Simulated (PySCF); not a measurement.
The 42-electron isoelectronic series, non-relativistic

All values are computed (PySCF 2.14, energy differences of UHF-based or UKS calculations, no spin-orbit coupling). Each ion has its own even-tempered basis scaled to its charge (17s12p9d4f3g for the first); frozen: [Ar] 3d10. Ionisation energies in eV.

| ion | configuration | UHF | LDA | PBE | PBE0 | r2SCAN | MP2 (outer shells) | NIST (with spin-orbit, Breit and QED) |
| --- | --- | --- | --- | --- | --- | --- | --- | --- |
| Rn(44+) | [Kr] 4d6 (5D) | 2293.7 | 2297.5 | 2297.5 | 2297.1 | 2296.3 | 2293.9 | 2293 ± 4 (t) |
| Ra(46+) | [Kr] 4d6 (5D) | 2478.1 | 2482.0 | 2482.0 | 2481.6 | 2480.8 | 2478.3 | 2477 ± 4 (t) |
| Th(48+) | [Kr] 4d6 (5D) | 2669.6 | 2673.6 | 2673.6 | 2673.2 | 2672.3 | 2669.8 | 2669 ± 4 (t) |
| U(50+) | [Kr] 4d6 (5D) | 2867.7 | 2871.8 | 2871.8 | 2871.4 | 2870.5 | 2867.9 | 2867 ± 4 (t) |
| Pu(52+) | [Kr] 4d6 (5D) | 3072.9 | 3077.0 | 3077.1 | 3076.6 | 3075.7 | 3073.0 | 3072 ± 4 (t) |
| Cm(54+) | [Kr] 4d6 (5D) | 3284.7 | 3289.0 | 3289.0 | 3288.5 | 3287.6 | 3284.9 | 3284 ± 5 (t) |
| Cf(56+) | [Kr] 4d6 (5D) | 3503.8 | 3508.1 | 3508.1 | 3507.6 | 3506.7 | 3503.9 | 3503 ± 5 (t) |
| Fm(58+) | [Kr] 4d6 (5D) | 3729.5 | 3733.9 | 3733.9 | 3733.4 | 3732.4 | 3729.6 | 3730 ± 6 (t) |
| No(60+) | [Kr] 4d6 (5D) | 3961.2 | 3965.6 | 3965.7 | 3965.2 | 3964.1 | 3961.2 | 3962 ± 10 (t) |
| Rf(62+) | [Kr] 4d6 (5D) | 4200.4 | 4205.0 | 4205.0 | 4204.5 | 4203.4 | 4200.5 | 4203 ± 15 (t) |

Each ion has its own basis, so a series isn't perfectly smooth.

NIST values marked (s) are semi-empirical, (t) theoretical. Open shells are high-spin determinants of the terms that Hund's rules give; for the heavier ions, far from LS coupling, these are not the ground levels.

All relativistic terms are absent from the calculated values; where these lie close to NIST, scalar and spin-orbit shifts of opposite sign can cancel.
